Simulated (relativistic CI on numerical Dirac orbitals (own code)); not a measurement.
Calculated at this level of theory: Dirac-Coulomb-Breit CI, orbitals from a KLI potential per configuration, QED by a radiative potential, unscaled Slater integrals (own radial code, finite nucleus).

CI space (outside the closed core [Ne]): 3s²3p⁶3d, 3s²3p⁵3d², 3s3p⁶3d², 3s²3p⁶4s, 3s²3p⁶4p, 3s²3p⁶4d, 3s²3p⁵3d4s, 3s²3p⁶4f, 3s²3p⁵3d4p, 3s²3p⁵3d4d, 3s²3p⁶5s, 3s²3p⁵3d4f, 3s²3p⁶5p, 3s3p⁶3d4s, 3s²3p⁶5d, 3s²3p⁶5f, 3s²3p⁶5g, 3s3p⁶3d4p, 3s3p⁶4s², 3s²3p⁵3d5s, 3s²3p⁶6s, 3p⁶3d³, 3p⁵3d⁴, 3p⁵3d³4s, 3p⁶3d²4s, 3p⁵3d²4s². Double excitations out of closed p, d and f shells are left out; levels of such configurations are missing from the list, as are those of other unlisted configurations, and high levels can miss mixing partners. These lack a partner that the ground configuration has and come out too high: 3s²3p⁵3d4p, 3s²3p⁵3d4d, 3s²3p⁵3d4f, 3s²3p⁵3d5s.

At this charge energies of transitions that change n are usually good to better than 1 %, and those within a shell (Δn = 0) to a few per cent.

Outline of the computed level scheme of Lv XCVIII. Lowest level of each configuration: 3s²3p⁶3d ²D3/2 at 0.00 eV; 3s²3p⁵3d² ⁴D°3/2 at 465.53 eV; 3s3p⁶3d² ⁴F3/2 at 4481.59 eV.

Some strong electric-dipole decays among the lowest 45 levels: 3s3p⁶3d² ⁴P1/2 → 3s²3p⁵3d² ²P°3/2 (4.2e+14 s⁻¹); 3s²3p⁵3d² ²D°3/2 → 3s²3p⁶3d ²D3/2 (4.1e+14 s⁻¹); 3s3p⁶3d² ²F5/2 → 3s²3p⁵3d² ²G°7/2 (3.0e+14 s⁻¹); 3s²3p⁵3d² ²P°3/2 → 3s²3p⁶3d ²D5/2 (2.7e+14 s⁻¹); 3s²3p⁵3d² ²D°5/2 → 3s²3p⁶3d ²D5/2 (2.6e+14 s⁻¹); 3s²3p⁵3d² ²F°7/2 → 3s²3p⁶3d ²D5/2 (2.5e+14 s⁻¹); 3s²3p⁵3d² ²P°1/2 → 3s²3p⁶3d ²D3/2 (2.0e+14 s⁻¹); 3s3p⁶3d² ⁴F3/2 → 3s²3p⁵3d² ⁴D°3/2 (1.7e+14 s⁻¹).

LS names give the leading component of a level, which can be under half, so a name can repeat, a term be missing and a line seem to break the LS rules.

Time and hardware: the calculation behind this needed 1.3 s of wall time on one thread of Intel Xeon 6975P-C (Granite Rapids). The host was shared, so the time is rough.
